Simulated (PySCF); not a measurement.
B(H)3(AsH3) (AsBH6), SMILES B.[AsH3] (of its parts, which are bonded in the computed structure), neutral, multiplicity 1. Coordinates come from a PBE0-D3(BJ)/def2-TZVP optimisation.

TDA-CAM-B3LYP/def2-SVPD (PySCF) puts the lowest singlet excitations at 7.64, 7.76, 7.76, 7.97, 7.97, 8.15 eV.

What are the lowest excitation roots from ADC(2)/aug-cc-pVDZ run with PySCF? (An estimate is asked for; the answer gives what the named calculation found.)

7.58, 7.92, 7.92, 8.18, 8.18, 8.32 eV. S1 differs by -0.06 eV (second minus first; roots are paired by order, and the bases may differ).
